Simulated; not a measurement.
All-electron atom: Co3+ in [Ne] 3p6 3d6 4f2 (not the ground configuration).

All-electron calculation, non-relativistic Kohn-Sham, PBE, spin-unpolarised, spherical densities, point nucleus. Program: a radial shooting solver on a logarithmic mesh with Libxc functionals.

Energy parts (hartree):
total: -1369.67460
kinetic: 1368.74253
electron-nucleus: -3206.89943
Hartree: 524.58555
exchange-correlation: -56.10325

Orbitals (lengths in bohr, moments of r in powers of bohr; <r^-3> diverges for s and p1/2):
\begin{tabular}{lrrr}
orbital & occ. & eigenvalue (hartree) & <r^-3> \\ \hline
1s & 2 & -279.2061 & - \\
2s & 2 & -35.26456 & - \\
2p & 6 & -31.00483 & 529.3 \\
3s & 0 & -6.21263 & - \\
3p & 6 & -4.90886 & 72.91 \\
3d & 6 & -2.73204 & 8.146 \\
4p & 0 & -1.29760 & 10.92 \\
4f & 2 & -0.49197 & 0.05278 \\
\end{tabular}

The highest occupied level is 4f at -13.387 eV. The configuration is held as typed, so some empty levels lie below it. Virial ratio -V/T = 2.00068. Summed over all electrons, <r^2> = 40.99 bohr^2, which gives a Langevin (diamagnetic) susceptibility term of -32.5 x 10^-6 cm^3/mol. The density falls to 0.001 e/bohr^3 at r = 4.97 bohr. The electron density at the nucleus is 1.322e+04 e/bohr^3.

Time and hardware: the run behind this took 0.08 s on one thread of Intel Xeon Platinum 8488C. The host was shared with other jobs.
